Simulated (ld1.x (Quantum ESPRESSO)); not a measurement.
**Re (Z = 75): RRKJ pseudisation with BLYP, scalar-relativistic reference atom.**

Re (Z = 75), norm-conserving RRKJ (Kleinman–Bylander form), made with ld1.x (Quantum ESPRESSO) 7.5 (BLYP, scalar-relativistic). Core [Kr] 4d10 4f14, reference 5s2 5p6 5d5 6s1.75 6p0.25. Waves: 5p (bound): rc 1.30 bohr; 5d (bound): rc 0.65 bohr; 5s (bound): rc 1.75 bohr. Local part: the s channel. Core correction: Bessel-smoothed model core, default radius (core density twice the valence density).

Occupied shells without a wave of their own: 6p, 6s. They enter only through the test configuration that unscreens the potential, and ld1.x also counts them in the model core charge.

(1) Is a potential produced?

## Answers

(1) No. ld1.x (Quantum ESPRESSO) 7.5 stopped with "compute_phi: phi has nodes before r_c": the RRKJ expansion in Bessel functions gave a pseudo-wave with a node inside its radius. Before that it printed "This function has    1 nodes for 0 < r <    1.294".

Time and hardware: the run behind this lasted 0.7 s of wall time on one thread (processor not recorded).
